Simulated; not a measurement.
Input (CCSD(T)/def2-QZVPPD): A basis named .json is the Basis Set Exchange file of that set.

Input:
```yaml
crystal:
  periodic: [false, false, false]
  atoms:
    - {symbol: Al, position_ang: [-0.00000000, -0.00000000, -0.11870982]}
    - {symbol: H, position_ang: [0.00000000, 0.00000000, 1.54322771]}
basis:
  gaussian:
    orbitals: def2-QZVPPD.json
total_charge: -1
magnetization: {spin_polarized: true, initial_magnetization: 1}
correlation: {method: ccsd_t, electrons: outside_noble_gas}
```

End of the output:

```
determinant -6595.29399131 eV, -242.3725837298 hartree, with singles and doubles -6597.79966170 eV, -242.4646654184 hartree
determinant -6595.27345414 eV, -242.3718290026 hartree, with singles and doubles -6597.83084547 eV, -242.4658114008 hartree
determinant -6595.19329557 eV, -242.3688832297 hartree, with singles and doubles -6597.89289083 eV, -242.4680915256 hartree
determinant -6594.79801835 eV, -242.3543570597 hartree, with singles and doubles -6597.03636480 eV, -242.4366147745 hartree
determinant -6594.37810817 eV, -242.3389256453 hartree, with singles and doubles -6596.30536488 eV, -242.4097510231 hartree
determinant -6597.55428831 eV, -242.4556481126 hartree, with singles and doubles -6600.27231362 eV, -242.5555337004 hartree
determinant -6597.56892546 eV, -242.4561860177 hartree, with singles and doubles -6600.15106738 eV, -242.5510779830 hartree
determinant -6597.55428831 eV, -242.4556481126 hartree, with singles and doubles -6600.15733403 eV, -242.5513082782 hartree
5 core orbitals not correlated
reference -6597.55428831 eV, -242.4556481126 hartree; 3, 2 occupied and 101, 102 virtual orbitals, 637 factors
second order -2.05813032 eV of doubles, -0.00000000 eV of singles
coupled cluster: 0.51 GiB planned
cycle   1  -2.60304586 eV  change   -1.4e-7 eV  update   2.1e-6
perturbative correction -0.09178465 eV, -0.0033730238 hartree
Total energy: -6600.24911883 eV, -242.5546813073 hartree
```
